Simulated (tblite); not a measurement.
Species: C₆H₁₅AlSi.
SMILES with atom numbers: `[SiH3:1][CH2:2][C@H:3]1[CH2:4][CH2:5][CH2:6][AlH:7][CH2:8]1` (hydrogens: H9, H10, H11 on Si1; H12, H13 on C2; H14 on C3; H15, H16 on C4; H17, H18 on C5; H19, H20 on C6; H21 on Al7; H22, H23 on C8)

Computed with GFN2-xTB (tblite), gas phase: L-BFGS steps from a force-field or distance-geometry start until the largest atomic force falls under 0.01 eV/Å.

Step 4: E = -632.7915 eV
```
atom  x, y, z in Å  |  force x, y, z in eV/Å
Si1     3.1655   -0.0711   -0.9344   -0.007  -0.056   0.025
C2      1.7725   -0.8135    0.1219   -0.052   0.037   0.025
C3      0.3809   -0.2390   -0.1769    0.022   0.111  -0.187
C4     -0.7223   -1.1025    0.4529    0.086   0.060   0.103
C5     -2.1344   -0.8523   -0.0806    0.006   0.017  -0.112
C6     -2.7612    0.4813    0.3621   -0.203  -0.126   0.054
Al7    -1.5249    1.9867    0.1461    0.024  -0.145   0.208
C8      0.2881    1.2444    0.2300    0.196   0.064   0.099
H9      2.7938   -0.1906   -2.3466    0.016   0.031  -0.013
H10     4.3974   -0.8252   -0.6841   -0.012   0.031  -0.003
H11     3.3751    1.3323   -0.5853    0.092   0.061  -0.026
H12     1.7668   -1.8914   -0.0479   -0.078  -0.084  -0.044
H13     1.9979   -0.6848    1.1788    0.002   0.046   0.166
H14     0.2419   -0.2850   -1.2557   -0.081  -0.066  -0.323
H15    -0.4780   -2.1520    0.2774    0.018  -0.066  -0.104
H16    -0.7118   -0.9629    1.5296   -0.033   0.130   0.284
H17    -2.7734   -1.6860    0.2306    0.011   0.013   0.078
H18    -2.0953   -0.8803   -1.1667    0.024  -0.010  -0.254
H19    -3.7634    0.5824   -0.0606   -0.186  -0.135  -0.075
H20    -2.9170    0.4227    1.4467   -0.138  -0.057   0.191
H21    -1.8964    3.4443    0.3513   -0.076   0.350  -0.132
H22     0.5431    1.3234    1.2964    0.172  -0.066   0.164
H23     1.0506    1.8460   -0.2749    0.197  -0.140  -0.123
```

Step 5: E = -632.8113 eV
```
atom  x, y, z in Å  |  force x, y, z in eV/Å
Si1     3.1658   -0.0719   -0.9338    0.003   0.018   0.005
C2      1.7698   -0.8098    0.1188    0.028  -0.138   0.227
C3      0.3808   -0.2369   -0.1795   -0.029   0.098  -0.196
C4     -0.7215   -1.0991    0.4511    0.077  -0.001   0.241
C5     -2.1341   -0.8499   -0.0813   -0.008  -0.080  -0.183
C6     -2.7662    0.4801    0.3589   -0.230  -0.084   0.150
Al7    -1.5234    1.9852    0.1711   -0.019  -0.063   0.055
C8      0.2912    1.2457    0.2289    0.210   0.068   0.077
H9      2.7945   -0.1895   -2.3467    0.018   0.030  -0.006
H10     4.3977   -0.8243   -0.6844   -0.003   0.019   0.005
H11     3.3788    1.3350   -0.5866    0.082   0.004  -0.035
H12     1.7628   -1.8931   -0.0461   -0.069   0.044  -0.051
H13     1.9959   -0.6857    1.1826   -0.036   0.050  -0.013
H14     0.2393   -0.2875   -1.2585   -0.070  -0.036  -0.299
H15    -0.4761   -2.1514    0.2747   -0.009   0.022  -0.072
H16    -0.7129   -0.9579    1.5326   -0.019   0.098   0.135
H17    -2.7712   -1.6867    0.2321    0.039   0.052   0.048
H18    -2.0931   -0.8808   -1.1697    0.005  -0.004  -0.172
H19    -3.7725    0.5737   -0.0588   -0.122  -0.108  -0.085
H20    -2.9230    0.4214    1.4457   -0.131  -0.084   0.167
H21    -1.8980    3.4512    0.3406   -0.057   0.281  -0.096
H22     0.5490    1.3213    1.2939    0.202  -0.081   0.218
H23     1.0617    1.8378   -0.2755    0.137  -0.106  -0.119
```

Step 6: E = -632.8363 eV
```
atom  x, y, z in Å  |  force x, y, z in eV/Å
Si1     3.1661   -0.0727   -0.9326    0.002   0.088  -0.003
C2      1.7667   -0.8076    0.1184    0.086  -0.233   0.298
C3      0.3803   -0.2326   -0.1866   -0.062   0.020  -0.110
C4     -0.7193   -1.0944    0.4526    0.011  -0.028   0.238
C5     -2.1335   -0.8483   -0.0853   -0.015  -0.121  -0.152
C6     -2.7777    0.4764    0.3580   -0.171  -0.025   0.208
Al7    -1.5223    1.9824    0.2055   -0.077   0.077  -0.140
C8      0.2999    1.2487    0.2295    0.155   0.044   0.055
H9      2.7959   -0.1872   -2.3470    0.019   0.028   0.012
H10     4.3981   -0.8228   -0.6846    0.012   0.001   0.012
H11     3.3858    1.3384   -0.5891    0.065  -0.065  -0.044
H12     1.7558   -1.8946   -0.0450   -0.048   0.144  -0.043
H13     1.9925   -0.6855    1.1880   -0.083   0.047  -0.175
H14     0.2343   -0.2916   -1.2689   -0.035   0.015  -0.145
H15    -0.4738   -2.1497    0.2697   -0.034   0.140   0.007
H16    -0.7148   -0.9488    1.5400    0.005   0.051  -0.080
H17    -2.7676   -1.6866    0.2352    0.063   0.063  -0.014
H18    -2.0900   -0.8815   -1.1778   -0.014   0.006  -0.016
H19    -3.7874    0.5596   -0.0585   -0.029  -0.073  -0.070
H20    -2.9343    0.4174    1.4483   -0.133  -0.139   0.104
H21    -1.9012    3.4663    0.3240   -0.012   0.105  -0.052
H22     0.5616    1.3166    1.2954    0.236  -0.104   0.196
H23     1.0799    1.8248   -0.2792    0.059  -0.041  -0.086
```

Step 7: E = -632.8487 eV
```
atom  x, y, z in Å  |  force x, y, z in eV/Å
Si1     3.1659   -0.0723   -0.9316   -0.004   0.071   0.007
C2      1.7660   -0.8091    0.1213    0.054  -0.143   0.155
C3      0.3797   -0.2304   -0.1920   -0.042  -0.025  -0.008
C4     -0.7181   -1.0920    0.4560   -0.037   0.006   0.099
C5     -2.1330   -0.8489   -0.0892   -0.018  -0.054  -0.049
C6     -2.7863    0.4732    0.3612   -0.079   0.001   0.164
Al7    -1.5231    1.9818    0.2184   -0.077   0.113  -0.196
C8      0.3074    1.2511    0.2319    0.076   0.009   0.052
H9      2.7969   -0.1856   -2.3470    0.016   0.025   0.024
H10     4.3985   -0.8218   -0.6845    0.012  -0.002   0.013
H11     3.3905    1.3392   -0.5911    0.058  -0.074  -0.039
H12     1.7516   -1.8941   -0.0456   -0.029   0.109  -0.027
H13     1.9899   -0.6842    1.1898   -0.091   0.036  -0.158
H14     0.2310   -0.2935   -1.2777   -0.006   0.043   0.003
H15    -0.4732   -2.1471    0.2672   -0.032   0.158   0.058
H16    -0.7157   -0.9431    1.5445    0.015   0.033  -0.154
H17    -2.7651   -1.6856    0.2367    0.055   0.027  -0.050
H18    -2.0888   -0.8818   -1.1835   -0.018   0.014   0.070
H19    -3.7956    0.5516   -0.0601    0.017  -0.057  -0.039
H20    -2.9424    0.4127    1.4528   -0.140  -0.171   0.057
H21    -1.9031    3.4766    0.3153    0.013  -0.001  -0.038
H22     0.5724    1.3123    1.3002    0.237  -0.110   0.102
H23     1.0901    1.8179   -0.2832    0.021  -0.008  -0.046
```

Question: Estimate the geometry and energy of step 8. (The exact step hangs on the optimiser's Hessian estimate; all steps are aligned on step 7, rigid shifts and turns removed.)

Answer: E = -632.8574 eV, largest force 0.238 eV/Å
```
atom  x, y, z in Å  |  force x, y, z in eV/Å
Si1     3.1655   -0.0713   -0.9305   -0.005   0.015   0.017
C2      1.7661   -0.8118    0.1247   -0.010   0.001  -0.043
C3      0.3791   -0.2295   -0.1954   -0.008  -0.025   0.069
C4     -0.7180   -1.0900    0.4591   -0.056   0.055  -0.058
C5     -2.1329   -0.8498   -0.0919   -0.019   0.040   0.057
C6     -2.7930    0.4705    0.3666    0.003   0.012   0.082
Al7    -1.5252    1.9831    0.2205   -0.041   0.078  -0.174
C8      0.3137    1.2527    0.2354    0.005  -0.021   0.051
H9      2.7978   -0.1840   -2.3465    0.012   0.023   0.029
H10     4.3987   -0.8212   -0.6842    0.004   0.001   0.010
H11     3.3946    1.3384   -0.5930    0.055  -0.047  -0.027
H12     1.7485   -1.8927   -0.0469   -0.013   0.022  -0.013
H13     1.9869   -0.6823    1.1894   -0.076   0.022  -0.065
H14     0.2289   -0.2938   -1.2840    0.014   0.056   0.115
H15    -0.4735   -2.1431    0.2668   -0.019   0.113   0.082
H16    -0.7160   -0.9388    1.5460    0.014   0.033  -0.139
H17    -2.7629   -1.6847    0.2367    0.030  -0.024  -0.063
H18    -2.0885   -0.8817   -1.1867   -0.016   0.024   0.104
H19    -3.8002    0.5460   -0.0625    0.040  -0.046  -0.004
H20    -2.9503    0.4062    1.4579   -0.144  -0.181   0.023
H21    -1.9042    3.4836    0.3099    0.023  -0.054  -0.042
H22     0.5838    1.3073    1.3058    0.215  -0.101  -0.007
H23     1.0965    1.8139   -0.2871   -0.007   0.003  -0.003
```

The energy changes by -0.0086 eV. The first-order estimate −F·Δx gives -0.0123 eV and the mean of the old and new forces, exact on a quadratic surface, -0.0086 eV. The step makes an angle of 51° with the force vector and moves no atom by more than 0.014 Å.

The cost below is that of the whole relaxation. Hardware: one thread of an Arm Neoverse N1, on a shared host. Cost: 1.6 s.
